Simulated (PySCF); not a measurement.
**C₅H₁₀NOPSi: full NMR table**

```yaml
Formula: C5H10NOPSi
SMILES: CN(C)c1occ([SiH3])p1
Point_group_of_the_computed_structure: C1
Carbon_signals: 4
Proton_signals: 3
```

Mapped SMILES: `[CH3:1][N:2]([CH3:3])[c:4]1[o:5][cH:6][c:7]([SiH3:8])[p:9]1`. Hydrogens are named by the atom that carries them.

Computational details: geometry: GFN2-xTB, NMR shieldings at PBE0/pcSseg-1/GIAO, in PySCF (one averaged value for each set of equivalent atoms, isolated molecule, one computed conformer, no relativistic terms).

References, each an isolated molecule treated in the same way: ¹H (31.72 ppm) and ¹³C (186.93 ppm) and ²⁹Si (349.16 ppm) vs TMS; ³¹P (318.38 ppm) against H3PO4; ¹⁵N (267.73 ppm) vs NH3; ¹⁷O (336.08 ppm) vs H2O.

```tsv
carbon	δC, type	δH (multiplicity)	HMBC from (2–3 bonds)	span of the C tensor (ppm)
C1/C3	40.2, CH3	3.05 (s)	H(C1)/H(C3)	61
C4	207.4, C	–	H(C6), H(C1)/H(C3)	218
C6	147.8, CH	7.28 (m)	H(Si8)	135
C7	128.2, C	–	H(C6), H(Si8)	207
```

Other nuclei:
| atoms | nucleus | environment | δ (ppm) | σ (ppm) |
| --- | --- | --- | --- | --- |
| H(Si8) | ¹H | hydrogen on a silicon bonded to C | 4.51 | 27.21 |
| P9 | ³¹P | phosphorus bonded to 2 C, in a 5-membered ring | 25.3 | 293.1 |
| Si8 | ²⁹Si | silicon bonded to C, 3 H | -79.7 | 428.9 |
| N2 | ¹⁵N | aniline-type nitrogen | 97.0 | 170.8 |
| O5 | ¹⁷O | aromatic ring oxygen | 317.3 | 18.8 |

1. δC 207.4: aromatic carbon bearing nitrogen; the electronegative substituent deshields the carbon that carries it.
2. δC 147.8: aromatic CH next to the ring oxygen.
3. δC 128.2: substituted aromatic carbon.
4. δC 40.2: methyl carbon bonded to N; the inductive effect lowers its shielding.
5. δH 3.05: hydrogen on a methyl carbon bonded to N; its carbon carries N, hence the downfield position.

Splittings by ³¹P in the carbon and heteronuclear signals aren't shown, as no couplings were computed. Shifts are as computed. Against solution values, carbons near 30 ppm lie about +3 ppm off and those near 130 ppm about +5 ppm. Of 1211 compounds with measured shifts, 218 miss one by over three times the rms of a fit or turn the order of signals round; such compounds aren't used in these exercises. Unscaled 17O shifts of doubly bonded oxygen tend to come out too high, by tens of ppm or more. Experimental scales use liquid or dissolved standards, which lie at an offset from isolated NH3 (liquid NH3: subtract about 20 ppm) and H2O (liquid H2O: subtract about 36 ppm) and H3PO4. Multiplicities follow the n + 1 count of equivalent neighbours, as no J values were calculated; m marks all less simple cases, F and P coupling included.

The PBE0/pcSseg-1 NMR shielding run behind this (19 atoms in its input) took 75 s of wall time on one thread of Arm Neoverse N1, with a peak memory of 1 GiB. The host was shared with other jobs, which can slow a run.
